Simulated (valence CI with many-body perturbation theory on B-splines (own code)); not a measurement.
## Level structure of Sg73+

Method: valence CI with perturbative core correlation (CI+MBPT): five valence electrons over a frozen Dirac-Fock core [Ar] 3d10, radial functions for each j: 11 s, 11 p, 10 d, 8 f, 5 g, 2 h, with the one-electron correlation potential Σ1, the two-electron term Σ2, the three-electron term Σ3, Breit, model QED; selected CI, second order for the rest, scaled by the run's own slope (own B-spline code, finite nucleus).

The last digits are not significant, and no measured levels were compared; by estimate large intervals hold to a few tenths of a per cent, small ones and those within an open d or f shell to about a per cent. Among the levels kept, up to 2200 cm⁻¹ of a level comes from second order outside the variational space, and about a tenth of that is noise between levels of different J, which matters for small intervals.

Levels 1 to 45 of 190, with energies above the lowest level, (4s^2 4p1/2^2 4p3/2) J=3/2. "Leading %" is the weight of the configuration and term that name the level; weights of strongly mixed levels are sums over their largest components and can fall short, so below about 35 % the name and the second component can differ from the true leading terms, or belong to a minority configuration. In the jj column 3d3/2^4 stands for four electrons in 3d with j = 3/2. Lifetimes count E1, E2, E3, M1 and M2 decay at the calculated energies, and are blank where another channel may lead or the interval is too uncertain; long ones can be off by a factor of two.

| No. | Configuration | Term | J | E (× 10³ cm⁻¹) | Leading % | Leading jj | g | Lifetime |
| --- | --- | --- | --- | --- | --- | --- | --- | --- |
| 1 | 4s2 4p3 | 2P° | 3/2 | 0.00 | 49 | 4s^2 4p1/2^2 4p3/2 (100 %) | 1.328 |  |
| 2 | 4s2 4p2 4d | 2D | 3/2 | 2214.4 | 43 | 4s^2 4p1/2^2 4d3/2 (100 %) | 0.782 | 14.9 ps |
| 3 | 4s2 4p2 4d | 2D | 5/2 | 3362.2 | 36 | 4s^2 4p1/2^2 4d5/2 (100 %) | 1.191 | 648 fs |
| 4 | 4s2 4p3 | 4S° | 3/2 | 5446.3 | 55 | 4s^2 4p1/2 4p3/2^2 (100 %) | 1.456 | 362 ps |
| 5 | 4s2 4p3 | 2D° | 5/2 | 5507.1 | 97 | 4s^2 4p1/2 4p3/2^2 (97 %) | 1.178 | 55.7 ps |
| 6 | 4s2 4p3 | 2P° | 1/2 | 5607.2 | 100 | 4s^2 4p1/2 4p3/2^2 (100 %) | 0.647 | 546 ps |
| 7 | 4s2 4p2 4f | 2F° | 5/2 | 5747.3 | 40 | 4s^2 4p1/2^2 4f5/2 (97 %) | 0.853 | 817 fs |
| 8 | 4s2 4p2 4f | 2F° | 7/2 | 6104.6 | 37 | 4s^2 4p1/2^2 4f7/2 (100 %) | 1.133 | 1.63 ps |
| 9 | 4s 4p4 | 4P | 5/2 | 7017.6 | 67 | 4s 4p1/2^2 4p3/2^2 (97 %) | 1.456 | 345 fs |
| 10 | 4s 4p4 | 2S | 1/2 | 7223.5 | 62 | 4s 4p1/2^2 4p3/2^2 (94 %) | 2.007 | 138 fs |
| 11 | 4s 4p4 | 2P | 3/2 | 7236.6 | 47 | 4s 4p1/2^2 4p3/2^2 (89 %) | 1.177 | 75.3 fs |
| 12 | 4s2 4p2 4d | 4F | 5/2 | 7642.3 | 46 | 4s^2 4p1/2 4p3/2 4d3/2 (99 %) | 0.958 | 19.8 ps |
| 13 | 4s2 4p2 4d | 4F | 3/2 | 7656.5 | 40 | 4s^2 4p1/2 4p3/2 4d3/2 (98 %) | 0.887 | 767 fs |
| 14 | 4s2 4p2 4d | 4D | 1/2 | 7656.7 | 80 | 4s^2 4p1/2 4p3/2 4d3/2 (99 %) | 0.191 | 20.6 ps |
| 15 | 4s2 4p2 4d | 2G | 7/2 | 7716.2 | 57 | 4s^2 4p1/2 4p3/2 4d3/2 (99 %) | 1.008 | 75.7 ps |
| 16 | 4s2 4p2 4d | 2D | 5/2 | 7917.3 | 38 | 4s^2 4p1/2 4p3/2 4d3/2 (98 %) | 1.137 | 39.2 fs |
| 17 | 4s2 4p2 4d | 2D | 3/2 | 7951.8 | 36 | 4s^2 4p1/2 4p3/2 4d3/2 (91 %) | 1.185 | 26.4 fs |
| 18 | 4s2 4p2 4d | 2P | 1/2 | 7960.6 | 39 | 4s^2 4p1/2 4p3/2 4d3/2 (95 %) | 1.671 | 33.7 fs |
| 19 | 4s2 4p2 4d | 4D | 7/2 | 8684.2 | 49 | 4s^2 4p1/2 4p3/2 4d5/2 (100 %) | 1.303 | 196 ps |
| 20 | 4s2 4p2 4d | 2G | 9/2 | 8762.9 | 65 | 4s^2 4p1/2 4p3/2 4d5/2 (100 %) | 1.176 | 1.58 ns |
| 21 | 4s2 4p2 4d | 2P | 3/2 | 8782.0 | 48 | 4s^2 4p1/2 4p3/2 4d5/2 (99 %) | 1.319 | 860 fs |
| 22 | 4s2 4p2 4d | 2F | 5/2 | 8807.9 | 39 | 4s^2 4p1/2 4p3/2 4d5/2 (99 %) | 1.103 | 908 fs |
| 23 | 4s2 4p2 4d | 4P | 5/2 | 8926.4 | 41 | 4s^2 4p1/2 4p3/2 4d5/2 (98 %) | 1.294 | 299 fs |
| 24 | 4s2 4p2 4d | 2F | 7/2 | 8952.1 | 68 | 4s^2 4p1/2 4p3/2 4d5/2 (99 %) | 1.134 | 362 fs |
| 25 | 4s2 4p2 4d | 2D | 3/2 | 8986.9 | 60 | 4s^2 4p1/2 4p3/2 4d5/2 (99 %) | 0.936 | 537 fs |
| 26 | 4s2 4p2 4d | 2P | 1/2 | 9002.2 | 55 | 4s^2 4p1/2 4p3/2 4d5/2 (98 %) | 1.217 | 442 fs |
| 27 | 4s 4p3 4d | 4D° | 5/2 | 9206.0 | 29 | 4s 4p1/2^2 4p3/2 4d3/2 (98 %) | 1.237 | 5.37 ps |
| 28 | 4s 4p3 4d | 4D° | 3/2 | 9212.8 | 29 | 4s 4p1/2^2 4p3/2 4d3/2 (98 %) | 1.240 | 1.52 ps |
| 29 | 4s 4p3 4d | 4P° | 1/2 | 9218.6 | 48 | 4s 4p1/2^2 4p3/2 4d3/2 (99 %) | 2.276 | 7.41 ps |
| 30 | 4s 4p3 4d | 2F° | 7/2 | 9280.7 | 26 | 4s 4p1/2^2 4p3/2 4d3/2 (98 %) | 1.213 | 5.33 ps |
| 31 | 4s 4p3 4d | 2D° | 3/2 | 9403.4 | 34 | 4s 4p1/2^2 4p3/2 4d3/2 (93 %) | 1.005 | 137 fs |
| 32 | 4s 4p3 4d | 2F° | 5/2 | 9463.4 | 36 | 4s 4p1/2^2 4p3/2 4d3/2 (95 %) | 0.924 | 68.8 fs |
| 33 | 4s 4p3 4d | 4D° | 1/2 | 9474.3 | 44 | 4s 4p1/2^2 4p3/2 4d3/2 (95 %) | 0.541 | 84.5 fs |
| 34 | 4s2 4p 4d2 | 4G° | 5/2 | 9910.5 | 48 | 4s^2 4p1/2 4d3/2^2 (95 %) | 0.758 | 97.2 fs |
| 35 | 4s2 4p 4d2 | 2P° | 1/2 | 10161 | 47 | 4s^2 4p1/2 4d3/2^2 (95 %) | 0.642 | 40.4 fs |
| 36 | 4s2 4p 4d2 | 2D° | 3/2 | 10221 | 40 | 4s^2 4p1/2 4d3/2^2 (93 %) | 0.805 | 21.8 fs |
| 37 | 4s 4p3 4d | 4F° | 9/2 | 10229 | 51 | 4s 4p1/2^2 4p3/2 4d5/2 (98 %) | 1.329 | 13.0 ps |
| 38 | 4s 4p3 4d | 2D° | 5/2 | 10359 | 29 | 4s 4p1/2^2 4p3/2 4d5/2 (98 %) | 1.362 | 322 fs |
| 39 | 4s 4p3 4d | 4D° | 7/2 | 10421 | 32 | 4s 4p1/2^2 4p3/2 4d5/2 (96 %) | 1.257 | 437 fs |
| 40 | 4s 4p3 4d | 2D° | 3/2 | 10443 | 37 | 4s 4p1/2^2 4p3/2 4d5/2 (95 %) | 1.110 | 316 fs |
| 41 | 4s 4p3 4d | 4D° | 7/2 | 10507 | 32 | 4s 4p1/2^2 4p3/2 4d5/2 (93 %) | 1.207 | 98.3 fs |
| 42 | 4s 4p3 4d | 2P° | 1/2 | 10583 | 49 | 4s 4p1/2^2 4p3/2 4d5/2 (98 %) | 0.724 | 510 fs |
| 43 | 4s 4p3 4d | 2P° | 3/2 | 10611 | 32 | 4s 4p1/2^2 4p3/2 4d5/2 (93 %) | 1.327 | 99.6 fs |
| 44 | 4s 4p3 4d | 2D° | 5/2 | 10644 | 35 | 4s 4p1/2^2 4p3/2 4d5/2 (93 %) | 1.105 | 98.8 fs |
| 45 | 4s2 4p 4d2 | 4G° | 7/2 | 10976 | 44 | 4s^2 4p1/2 4d3/2 4d5/2 (85 %) | 1.003 | 1.09 ps |

The ionisation energy to 4s2 4p2 3P_0 of the next ion comes out as 5681.4 eV (NIST: 5680 ± 90 eV (theoretical)). All 190 levels together are meant to be complete up to 15262 × 10³ cm⁻¹.

Timing: the calculation behind this took 5.1 min of wall time on one thread of Arm Neoverse V1. The host was shared with other jobs.
